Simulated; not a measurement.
Rn XXXIV, configuration [Kr] 4d10 4f7. All-electron calculation, scalar-relativistic Kohn-Sham, LB94 model potential, spin-polarised, spherical densities, finite nucleus; open shells are filled with parallel spins first (spin-orbit coupling, left out, can overturn this in heavy ions); Fermi nuclear charge, rms radius 5.6915 fm. Program: a radial shooting solver on a logarithmic mesh with Libxc functionals.

X-ray form factor f0, the Fourier transform of the density (f0(0) = 53):

sin(theta)/lambda (1/angstrom)  f0 (electrons)
0.05                                    52.920
0.1                                     52.683
0.15                                    52.290
0.2                                     51.748
0.25                                    51.064
0.3                                     50.246
0.4                                     48.253
0.5                                     45.869
0.6                                     43.202
0.8                                     37.475
1                                       31.883
1.25                                    25.909
1.5                                     21.443
2                                       16.255

The calculation behind this took 0.37 s on one thread (processor not recorded).
